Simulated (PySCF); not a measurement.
# Rotational lines of CsAt

Lines J+1 ← J of the vibrational ground state, computed from RHF-CCSD(T) constants of CsAt, ¹Σ⁺ (singlet), closed shell (Cs def2-SVP with ECP46, At def2-SVP with ECP60; scalar-relativistic core potentials (PySCF 2.14); masses 132.9054 and 209.9871 u), in MHz:

```
J  ν (MHz)
0    996.9
1   1993.8
2   2990.7
3   3987.7
4   4984.6
```

Question: Find B0 and the effective bond length r0; with αe = 4.04e-05 cm⁻¹, find Re.

Answer: ν = 2B0(J+1) − 4D(J+1)³ gives B0 = 0.016627 cm⁻¹. With the reduced mass μred = 81.391 u, r0 = √(16.8576/(μred·B0)) (u, cm⁻¹, Å) = 3.5294 Å. Be = B0 + αe/2 = 0.016647 cm⁻¹ gives Re = 3.527 Å.

Correlated steps freeze 4 core orbitals. Correlated levels converge slowly with the basis: in double zeta they bind strong bonds too weakly, by up to about 1 eV, and carry superposition errors of some tenths. These are scalar-relativistic numbers at best; spin–orbit coupling would shift them, the dissociation energy most. Where the molecule has an RHF reference, its open-shell atoms are computed with UHF.
